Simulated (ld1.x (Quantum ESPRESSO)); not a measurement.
# Logarithmic derivatives: actinium (Ac), TM

- Element: actinium (Ac)
- Generator: ld1.x (Quantum ESPRESSO) 7.5
- Type: norm-conserving Troullier–Martins (Kleinman–Bylander form)
- Functional: revPBE
- Relativity: scalar-relativistic
- Frozen core: [Rn]
- Valence charge: 3
- Reference configuration: 6d1 7s2 7p0
- Partial waves: 7s (bound): rc 3.30 bohr; 7p (bound, empty): rc 4.20 bohr; 6d (bound): rc 3.20 bohr; 5f channel at 0.05 Ry: rc 4.35 bohr
- Local potential: all-electron potential smoothed inside 3.85 bohr (lloc = -2)
- Core correction: none

The phase is arctan(r·u′/u) with u = r·R(r), unwrapped; energies in Ry, scanned from -2 to 5 Ry. A pole is an energy at which the radial function vanishes at the test radius. The pseudo phase is shifted by a multiple of π to meet the all-electron one at the reference energy, and phase errors are pseudo minus all-electron; the curves can meet again beyond the range given. Levels narrower than the energy grid can be missing from the lists of poles.

| channel | radius (bohr) | reference energy (Ry) | poles, all-electron | poles, pseudo | unbroken range about the reference energy with phases within 0.05 rad | phase error 1 Ry above the reference energy (rad) |
| --- | --- | --- | --- | --- | --- | --- |
| s | 4.68 | -0.29 | 0.22, 3.04 | 0.17, 0.88, 3.28 | below 0.4 | -2.691 |
| p | 4.68 | -0.09 | -1.46, 0.92, 4.03 | 0.54, 1.75, 4.50 | -1.4 to 0.1 | -2.235 |
| d | 4.68 | -0.16 | 0.04, 2.15 | 0.04, 2.28 | below 0.7 | +0.143 |
| f | 4.68 | 0.05 | 0.05, 1.57, 4.13 | 0.05, 1.38, 4.02 | 0.0 to 0.2 | -0.117 |

Phases in the p channel:

```tsv
E (Ry)	all-electron	pseudo
-2.00	1.401	-1.736
-1.52	1.254	-1.765
-1.04	-1.802	-1.816
-0.56	-1.927	-1.938
-0.08	-2.678	-2.678
0.40	-4.475	-4.567
0.88	-4.702	-6.463
1.36	-4.811	-7.764
1.84	-4.977	-7.869
2.32	-6.341	-7.951
2.80	-7.625	-8.130
3.28	-7.769	-10.352
3.76	-7.829	-10.876
4.24	-7.871	-10.966
4.72	-7.913	-11.019
```

Cost: the calculation behind this needed 1.8 s of wall time on one thread (processor not recorded).
